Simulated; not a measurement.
`C[SiH2]BCl` + `C[SeH]` → `C[Se]BCl` + `C[SiH3]` at 600 K and 1 bar (cleavage of the B–Si bond).

Isolated molecules relaxed with PBE0-D4/def2-TZVP; ΔE leaves out vibrations. CCSD(T)/CBS is the MP2 limit (def2-TZVPP, def2-QZVPP) plus CCSD(T) − MP2 in def2-TZVPP, frozen cores. This one scheme is used for every species. For Se outer-core shells are correlated without core-valence functions, which leaves a few kJ/mol of doubt a bond. Scalar relativity is left out up to krypton. One conformer a species, not always the lowest.

```
     species  CCSD(T)/CBS energy (Eh)  H − E (kJ/mol)  S (J/(mol·K))
`C[SiH2]BCl`               -815.33859           235.0          433.2
    `C[SeH]`              -2441.15625           149.5          312.9
  `C[Se]BCl`              -2925.79549           185.9          408.6
   `C[SiH3]`               -330.73916           199.7          315.0
```

H − E and S are ideal-gas, rigid-rotor, harmonic terms from PBE0-D4/def2-TZVP, for one conformer and one mirror image of each species. 1 Eh = 2625.50 kJ/mol, R = 8.31446 J/(mol·K).

Q: By hand: ΔE, ΔH, ΔS and ΔG.

A: ΔE = (-2925.79549) + (-330.73916) − (-815.33859) − (-2441.15625) = -0.03981 Eh = -104.5 kJ/mol. Δ(H − E) = 185.9 + 199.7 − 235.0 − 149.5 = 1.1, so ΔH = -103.4 kJ/mol. ΔS = 408.6 + 315.0 − 433.2 − 312.9 = -22.5 J/(mol·K). ΔG = -103.4 − 600 × (-22.5)/1000 = -89.9 kJ/mol.

Q: By hand: the equilibrium constant, and the temperature at which ΔG would vanish if ΔH and ΔS stayed fixed.

A: log₁₀ K = −ΔG/(RT ln 10) = 7.8. ΔG = 0 at ΔH/ΔS = 4596 K, far beyond where these terms or the molecules hold.

ΔH outweighs TΔS. A doubt of 5 kJ/mol in ΔE shifts log₁₀ K by 0.4 here. Other conformers and mirror images would add mixing entropy, several J/(mol·K) or more a flexible species. Modes under 60 cm⁻¹, often nearly free rotors, make the harmonic entropy too high. These are equilibria of isolated gas molecules and say nothing of rates. Largest T1 diagnostic: 0.012 (customary marks: 0.02 for closed shells, 0.045 for open ones).

Wall times of runs on species here (6 to 10 atoms): PBE0-D4/def2-TZVPP single point (4 runs), 0.7 to 2.4 s each; MP2/def2-QZVPP single point (3 runs), 9.5 to 17 s each; PBE0-D4/def2-TZVP relaxation (4 runs), 2.9 to 76 s each; CCSD(T)/def2-TZVPP single point (4 runs), 3.9 to 75 s each; PBE0-D4/def2-TZVP vibrational analysis (4 runs), 18 to 98 s each. They ran on 2 to 4 threads of various Arm Neoverse and Intel Xeon processors (where recorded). Some hosts were shared, so the times are rough. The program was a development build.
